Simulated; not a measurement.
Reactions of CH7NSeSi, SMILES `C[Se][SiH2]N`.

Computed with an electronic-structure code on PBE0-D4/def2-TZVP structures; ΔE is electronic, products minus reactants. CCSD(T)/CBS adds triple-zeta CCSD(T) − MP2 to the extrapolated MP2 energy (def2 sets, frozen cores). This one scheme is used for every species. Functionals use def2-TZVPP. def2 core potentials past Kr. For Ge, Se, Sn outer-core shells are correlated without core-valence functions, which leaves a few kJ/mol of doubt a bond. Scalar relativity is left out up to krypton. One conformer a species, not always the lowest.

```
                                                           reaction  r2SCAN-D4 (eV)  HF/CBS(def2) (eV)  CCSD/CBS(def2) (eV)
                          `C[Se][SiH2]N` + H₂ → `C[Se][SiH3]` + NH₃            0.39               0.21                 0.33
                        `C[Se][SiH2]N` + PH₃ → `C[Se]P` + `N[SiH3]`            0.55               0.48                 0.55
                                    `C[Se][SiH2]N` → `NC[Se][SiH3]`            1.30               1.37                 1.33
`C[Se][SiH2]N` + `[CH3][Sn][SH]` → `C[SiH2][Se]C` + `[NH2][Sn][SH]`           -0.20              -0.10                -0.15
     `C[Se][SiH2]N` + `S=[CH][GeH3]` → `C[Se]C=S` + `N[SiH2][GeH3]`            0.27               0.63                 0.53
       `C[Se][SiH2]N` + `CO[SiH2]S` → `CO[SiH2]SC` + `N[SiH2][SeH]`           -0.04              -0.01                -0.02
                   `C[Se][SiH2]N` + `C=N` → `C=N[SiH2]N` + `C[SeH]`            0.25               0.08                 0.24
              `C[Se][SiH2]N` + `ClBCl` → `C[Se]B(Cl)Cl` + `N[SiH3]`           -0.01               0.15                 0.03
   `C[Se][SiH2]N` + `N[SiH](S)Cl` → `N[SiH2]S[SiH](N)Cl` + `C[SeH]`           -0.10               0.00                -0.05
      `C[Se][SiH2]N` + `[AlH2][SH]` → `N[SiH2][S][AlH2]` + `C[SeH]`           -0.05              -0.05                -0.02
```

(1) Give the CCSD(T)/CBS values in the same order. (Estimate.)

Largest T1 diagnostic: 0.016, for `[NH2][Sn][SH]`.

## Answers

(1) Computed: 0.36, 0.55, 1.31, -0.16, 0.49, -0.02, 0.26, 0.00, -0.07, -0.03 eV.

Wall times of runs on species here (2 to 13 atoms): PBE0-D4/def2-TZVPP single point (26 runs), 0.05 to 12 s each on 2 to 4 threads, plus one NVIDIA H100 GPU for 2 of the runs; PBE0-D4/def2-TZVP vibrational analysis (25 runs), 0.15 s to 4 min each on 2 to 4 threads, plus one NVIDIA H100 GPU for 2 of the runs. They ran on various AMD EPYC, Arm Neoverse and Intel Xeon processors (where recorded). Some hosts and some GPUs were shared with other jobs. The program was a development build.
